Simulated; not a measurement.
Values are calculated unless marked as measured or tabulated.
Correlation energies from several functionals, in hartree. Species: Ru3+ [Kr] 4d5; Lu3+ [Xe] 4f14; As [Ar] 3d10 4s2 4p3; Ra+ [Rn] 7s1. Level of theory: non-relativistic Kohn-Sham, r2SCAN, spin-polarised, spherical densities, point nucleus; meta-GGA in the generalised Kohn-Sham scheme (a radial shooting solver on a logarithmic mesh with Libxc functionals). Every spin shell is full or empty, so the densities are truly spherical. Functionals are evaluated on that one density, not self-consistently.

functional     Ru3+     Lu3+       As      Ra+
PW92        -3.9157  -7.1132  -2.9280  -9.1466
VWN5        -3.9339  -7.1431  -2.9421  -9.1828
PZ          -3.9071  -7.1169  -2.9223  -9.1574
Wigner      -2.1032  -3.7005  -1.6711  -4.6785
PBE         -2.1374  -4.1317  -1.5601  -5.4062
PBEsol      -2.4264  -4.6338  -1.7862  -6.0450
PW91        -2.3180  -4.4420  -1.6936  -5.7979
AM05        -3.6413  -6.6873  -2.7032  -8.6312
TPSS        -2.1387  -4.1313  -1.5628  -5.4021
SCAN        -2.1204  -4.1781  -1.5687  -5.4345
B95         -2.5965  -5.1379  -1.8599  -6.7353

Timing: 4 timed runs behind this needed 0.26 to 0.45 s of wall time each, on one thread (processor not recorded).
